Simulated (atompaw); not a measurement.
# How hard is this magnesium (Mg) PAW (atompaw) potential?

atompaw 4.2.0.5 input, output lines left out:

```
Mg 12
LDA-PW scalarrelativistic loggrid 1500 logderivrange -2 5 176
3 3 0 0 0 0
3 1 0
0 0 0
c
c
v
c
v
1
3.00 2.45 2.75 2.25
y
0.25
n
y
0.35
n
custom rrkj vanderbiltortho sinc
2 0.5 ultrasoft
3.00
2.70
3.00
3.00
```

The pseudo-atom Hamiltonian at the reference potential is diagonalised in spherical Bessel functions j_l(qr) that vanish at 20 bohr, with q² up to the cutoff. All-electron valence levels (Ry): 3s -0.3515, 3p -0.1010.

Question: How do the lowest levels (Ry) of each channel move with the cutoff, and are there ghosts?

Answer:

```
cutoff (Ry)     s #1    s #2     p #1    d #1    f #1    f #2  Σ f·Δε (mRy)
          8  -0.3515  0.0037  -0.1009  0.0547  0.1093  0.2320           0.0
         10  -0.3515  0.0037  -0.1010  0.0547  0.1093  0.2320           0.0
        400  -0.3515  0.0037  -0.1010  0.0547  0.1093  0.2320           0.0
```

Result: no extra level below or beside the all-electron valence levels (s, p, d, f tested); 10 mRy is reached at 6 Ry and 1 mRy at 6 Ry.

Time and hardware: the atompaw run behind this took 2 s of wall time on one thread (processor not recorded).
